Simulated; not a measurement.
Results of a calculation; reference values are marked as such.
Question: All-electron atom: the curium ion Cm+ in [Rn] 5f7 7s2. Code: a radial shooting solver on a logarithmic mesh with Libxc functionals. Model: scalar-relativistic Kohn-Sham, PBE, spin-polarised, spherical densities, point nucleus; open shells are filled with parallel spins first (spin-orbit coupling, left out, can overturn this in heavy ions); hard spherical wall at 3 bohr. Some entries of the table are withheld. Estimate them.

| orbital | occ. | eigenvalue (eV) | <r> (bohr) | <1/r> (bohr^-1) |
|---|---|---|---|---|
| 1s down | 1 | -128972.3 | 0.01278 | 133.4 |
| 1s up | 1 | -128972.3 | 0.01278 | 133.4 |
| 2s up | 1 | -24507.03 | 0.05363 | 31.43 |
| 2s down | 1 | -24507.01 | 0.05363 | 31.43 |
| 2p up | 3 | -20011.44 | 0.05065 | 25.51 |
| 2p down | 3 | -20011.42 | 0.05065 | 25.51 |
| 3s up | 1 | -6265.834 | 0.1385 | 11.52 |
| 3s down | 1 | -6265.027 | 0.1385 | 11.53 |
| 3p up | 3 | -5031.784 | 0.1439 | 9.879 |
| 3p down | 3 | -5030.932 | 0.1439 | 9.879 |
| 3d up | 5 | -4037.521 | 0.1312 | 9.117 |
| 3d down | 5 | -4036.855 | 0.1312 | 9.118 |
| 4s up | 1 | -1630.176 | 0.2986 | 5.041 |
| 4s down | 1 | -1629.659 | 0.2986 | 5.039 |
| 4p up | 3 | -1228.186 | 0.3238 | 4.376 |
| 4p down | 3 | -1227.763 | 0.3238 | 4.375 |
| 4d up | 5 | -850.1341 | 0.3352 | 3.951 |
| 4d down | 5 | -849.6638 | 0.3351 | 3.951 |
| 4f up | 7 | -458.3568 | 0.3277 | 3.612 |
| 4f down | 7 | -457.5904 | 0.3276 | 3.612 |
| 5s up | 1 | -363.9908 | 0.6142 | 2.299 |
| 5s down | 1 | -361.4438 | 0.6125 | 2.308 |
| 5p up | 3 | -237.8098 | 0.6948 | 1.965 |
| 5p down | 3 | -234.4637 | 0.6925 | 1.974 |
| 5d up | 5 | -112.2000 | 0.8104 | 1.638 |
| 5d down | 5 | -108.1544 | 0.8077 | 1.646 |
| 6s up | 1 | -50.0512 | 1.342 | 0.9793 |
| 6s down | 1 | -46.2194 | 1.355 | 0.9673 |
| 6p up | 3 | -19.4247 | 1.568 | 0.8101 |
| 6p down | 3 | -16.4754 | 1.585 | 0.7969 |
| 5f up | 7 | 0.6266 | 1.172 | 1.104 |
| 5f down | 0 | 4.7199 | 1.189 | 1.092 |
| 6d up | 0 | 13.1534 | 1.790 | 0.6990 |
| 6d down | 0 | 15.2042 | 1.804 | 0.6896 |
| 7s up | 1 | 30.1432 | (1) | 0.7335 |
| 7s down | 1 | 32.0192 | (2) | 0.7367 |
| 6f up | 0 | 53.6122 | 1.808 | 0.7792 |
| 6f down | 0 | 55.4596 | 1.799 | 0.7901 |
| 7p up | 0 | 55.5022 | 1.853 | (3) |
| 7p down | 0 | 57.6016 | 1.846 | (4) |

Answer: 
(1) 7s up <r> (bohr): 1.890
(2) 7s down <r> (bohr): 1.888
(3) 7p up <1/r> (bohr^-1): 0.7689
(4) 7p down <1/r> (bohr^-1): 0.7727

Time and hardware: the run behind this took 0.46 s of wall time on one thread (processor not recorded).
